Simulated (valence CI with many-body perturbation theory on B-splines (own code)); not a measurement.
## E1 line list for Mt CV

Computed by configuration interaction combined with many-body perturbation theory (CI+MBPT): three valence electrons over a frozen Dirac-Fock core [He], radial functions for each j: 11 s, 11 p, 9 d, 7 f, 5 g, 2 h, 1 i, with the one-electron correlation potential Σ1 (screened to all orders), the two-electron term Σ2, the three-electron term Σ3, Breit, model QED; selected single and double excitations, second order for the rest (own B-spline code, finite nucleus).

The last digits are not significant, and no measured levels were compared; by estimate large intervals hold to a few tenths of a per cent, small ones and those within an open d or f shell to about a per cent.

Lines 51 to 100 of 275 in falling wavelength, among levels below 40686 eV, chosen from the strongest by gf and those to the six lowest levels. Wavelengths and rates use the calculated energies. Electric multipoles are in the length gauge, E1 and E2 with the static RPA response of the core. Weak lines are less certain than strong ones. Lines between different terms over intervals too small for the method are left out, as are lines whose strength nearly cancels. The highest levels of a list are the least certain.

Levels are named by their leading jj configuration (3d3/2^4 stands for four electrons in 3d with j = 3/2), which in mixed levels can hold well under half, so a name can repeat and another be missing. Letters in brackets count levels of one name in rising energy.

```tsv
λ vac (nm)	Upper	Lower	A (s⁻¹)	log gf	Branch %
0.4114	(2s 2p1/2 3d3/2) J=5/2	(2s 2p1/2 3p1/2) J=3/2	7.41e+13	0.05	4.8
0.4087	(2p1/2^2 3p3/2) J=3/2	(2p1/2^2 3s) J=1/2	1.04e+14	0.02	8.1
0.4086	(2s 2p1/2 3d3/2) J=3/2 [b]	(2s 2p1/2 3p1/2) J=3/2	3.22e+13	-0.49	0.3
0.4055	(2s 2p1/2 3p3/2) J=3/2 [a]	(2s 2p1/2 3s) J=1/2 [a]	9.75e+13	-0.02	18.0
0.4052	(2s^2 3p3/2) J=3/2	(2s^2 3s) J=1/2	1.08e+14	0.03	59.7
0.4052	(2s 2p1/2 3p3/2) J=5/2	(2s 2p1/2 3s) J=3/2	1.08e+14	0.20	71.0
0.4035	(2s 2p1/2 3p3/2) J=3/2 [b]	(2s 2p1/2 3s) J=3/2	4.89e+13	-0.32	4.3
0.1909	(2p1/2^2 4p1/2) J=1/2	(2p1/2^2 3d3/2) J=3/2	1.94e+14	-0.67	7.0
0.1908	(2s 2p1/2 4p1/2) J=1/2 [a]	(2s 2p1/2 3d3/2) J=3/2 [a]	1.88e+14	-0.69	12.9
0.1907	(2s 2p1/2 4p1/2) J=3/2	(2s 2p1/2 3d3/2) J=5/2	1.45e+14	-0.50	6.9
0.1907	(2s^2 4p1/2) J=1/2	(2s^2 3d3/2) J=3/2	1.93e+14	-0.68	22.6
0.1903	(2s 2p1/2 4s) J=3/2	(2s 2p1/2 3p3/2) J=3/2 [b]	1.12e+14	-0.61	7.6
0.1901	(2p1/2^2 4s) J=1/2	(2p1/2^2 3p3/2) J=3/2	5.04e+14	-0.26	38.3
0.1900	(2s 2p1/2 4s) J=1/2 [a]	(2s 2p1/2 3p3/2) J=3/2 [a]	5.02e+14	-0.26	35.5
0.1899	(2s 2p1/2 4s) J=1/2 [b]	(2s 2p1/2 3p3/2) J=1/2	2.18e+14	-0.63	16.4
0.1899	(2s 2p1/2 4s) J=3/2	(2s 2p1/2 3p3/2) J=5/2	3.86e+14	-0.08	26.3
0.1898	(2s^2 4s) J=1/2	(2s^2 3p3/2) J=3/2	5.16e+14	-0.25	33.8
0.1898	(2s 2p1/2 4s) J=1/2 [b]	(2s 2p1/2 3p3/2) J=3/2 [b]	2.88e+14	-0.51	21.7
0.1680	(2p1/2^2 4f5/2) J=5/2	(2p1/2^2 3d5/2) J=5/2	1.08e+14	-0.56	5.9
0.1680	(2s 2p1/2 4f5/2) J=5/2 [b]	(2s 2p1/2 3d5/2) J=5/2 [b]	7.47e+13	-0.72	4.0
0.1677	(2s 2p1/2 4f5/2) J=5/2 [a]	(2s 2p1/2 3d5/2) J=5/2 [a]	1.01e+14	-0.59	5.5
0.1676	(2s^2 4f5/2) J=5/2	(2s^2 3d5/2) J=5/2	1.07e+14	-0.57	5.7
0.1676	(2s 2p1/2 4f5/2) J=7/2	(2s 2p1/2 3d5/2) J=7/2	9.95e+13	-0.47	5.5
0.1661	(2s 2p1/2 4f7/2) J=7/2 [a]	(2s 2p1/2 3d5/2) J=5/2 [b]	8.74e+13	-0.54	5.0
0.1654	(2s 2p1/2 4f7/2) J=5/2	(2s 2p1/2 3d5/2) J=3/2	1.46e+15	0.55	83.2
0.1653	(2s 2p1/2 4f7/2) J=7/2 [b]	(2s 2p1/2 3d5/2) J=5/2 [b]	1.44e+15	0.67	82.7
0.1652	(2s 2p1/2 4f7/2) J=5/2	(2s 2p1/2 3d5/2) J=5/2 [b]	1.71e+14	-0.38	9.8
0.1650	(2s 2p1/2 4f7/2) J=7/2 [a]	(2s 2p1/2 3d5/2) J=5/2 [a]	1.57e+15	0.71	90.1
0.1649	(2s^2 4f7/2) J=7/2	(2s^2 3d5/2) J=5/2	1.65e+15	0.73	95.0
0.1649	(2s 2p1/2 4f7/2) J=9/2	(2s 2p1/2 3d5/2) J=7/2	1.65e+15	0.83	95.2
0.1649	(2s 2p1/2 4f7/2) J=7/2 [b]	(2s 2p1/2 3d5/2) J=7/2	1.37e+14	-0.35	7.9
0.1642	(2s 2p1/2 4f7/2) J=7/2 [b]	(2s 2p1/2 3d5/2) J=5/2 [a]	7.90e+13	-0.59	4.5
0.1590	(2p1/2^2 4d3/2) J=3/2	(2p1/2^2 3p3/2) J=3/2	1.54e+14	-0.63	13.2
0.1587	(2s 2p1/2 4d3/2) J=3/2 [a]	(2s 2p1/2 3p3/2) J=3/2 [a]	1.47e+14	-0.65	6.9
0.1587	(2s 2p1/2 4d3/2) J=5/2	(2s 2p1/2 3p3/2) J=5/2	1.34e+14	-0.52	12.4
0.1585	(2s^2 4d3/2) J=3/2	(2s^2 3p3/2) J=3/2	1.55e+14	-0.63	3.6
0.1558	(2s 2p1/2 4f5/2) J=5/2 [a]	(2s 2p1/2 3d3/2) J=3/2 [b]	1.32e+14	-0.54	7.1
0.1551	(2s 2p1/2 4f5/2) J=3/2	(2s 2p1/2 3d3/2) J=1/2	1.26e+15	0.26	66.3
0.1550	(2s 2p1/2 4f5/2) J=5/2 [b]	(2s 2p1/2 3d3/2) J=3/2 [b]	1.28e+15	0.44	68.8
0.1550	(2s 2p1/2 4f5/2) J=3/2	(2s 2p1/2 3d3/2) J=3/2 [b]	3.83e+14	-0.26	20.2
0.1549	(2p1/2^2 4f5/2) J=5/2	(2p1/2^2 3d3/2) J=3/2	1.68e+15	0.56	91.8
0.1547	(2s 2p1/2 4f5/2) J=5/2 [a]	(2s 2p1/2 3d3/2) J=3/2 [a]	1.54e+15	0.52	83.2
0.1547	(2s^2 4f5/2) J=5/2	(2s^2 3d3/2) J=3/2	1.66e+15	0.55	88.9
0.1546	(2s 2p1/2 4f5/2) J=7/2	(2s 2p1/2 3d3/2) J=5/2	1.66e+15	0.68	91.6
0.1546	(2s 2p1/2 4f5/2) J=5/2 [b]	(2s 2p1/2 3d3/2) J=5/2	2.77e+14	-0.23	14.8
0.1539	(2s 2p1/2 4f5/2) J=5/2 [b]	(2s 2p1/2 3d3/2) J=3/2 [a]	1.17e+14	-0.60	6.3
0.1537	(2p1/2^2 4d5/2) J=5/2	(2p1/2^2 3p3/2) J=3/2	8.18e+14	0.24	24.3
0.1536	(2s 2p1/2 4d5/2) J=3/2	(2s 2p1/2 3p3/2) J=1/2	6.21e+14	-0.06	17.9
0.1536	(2s 2p1/2 4d5/2) J=5/2 [b]	(2s 2p1/2 3p3/2) J=3/2 [b]	6.99e+14	0.17	20.3
0.1535	(2s 2p1/2 4d5/2) J=3/2	(2s 2p1/2 3p3/2) J=3/2 [b]	1.93e+14	-0.56	5.6
```

Problem. How does gf follow from A for the line at 0.4114 nm?

Solution. gf = 1.4992 × (2J+1)_upper × A / σ², with σ = 24308347 cm⁻¹ and 2J+1 = 6: gf = 1.13.

Timing: the run behind this needed 92 s of wall time on one thread of Intel Xeon Platinum 8488C (Sapphire Rapids). The host was shared with other jobs, which can slow a run.
